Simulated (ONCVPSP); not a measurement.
**Pseudopotential generation for Sb: ONCV, BLYP, scalar-relativistic.**

ONCVPSP 4.0.1 input, shortened (lines: element, Z, core and valence counts, functional; n l f; lmax; l rc ep ncon nbas qcut; lloc lpopt rc5 dvloc0; l nproj debl; icmod fcfact rcfact), BLYP, scalar-relativistic:

```
  Sb 51.00    8    3  -106131      upf
    1    0    2.00
    2    0    2.00
    2    1    6.00
    3    0    2.00
    3    1    6.00
    3    2   10.00
    4    0    2.00
    4    1    6.00
    4    2   10.00
    5    0    2.00
    5    1    3.00
    2
    0    1.90    0.00    4    7    4.40
    1    1.70    0.00    5    8    4.70
    2    1.15    0.00    4    9   13.10
    4    5    0.75    0.00
    0    2    1.50
    1    2    2.10
    2    1    1.20
    3    4.25    1.60
```

All-electron outer shells of the reference configuration (BLYP, scalar-relativistic, ld1.x):

```tsv
shell	level (eV)	outermost node (bohr)	outermost maximum (bohr)
4s	-148.54	0.39	0.73
4p	-101.50	0.39	0.76
4d	-33.28	0.38	0.84
5s	-12.73	0.95	1.88
5p	-4.69	1.04	2.32
```

(1) Does this generation succeed?

## Answers

(1) No. ONCVPSP 4.0.1 stopped with "ERROR pspot: first pseudo wave function has node, program will stop": the optimised pseudo-wave of the first projector has a node, so the radial equation cannot be inverted for a potential. It happened in the s channel.

Cost: the ONCVPSP run behind this lasted 0.3 s of wall time on one thread (processor not recorded).
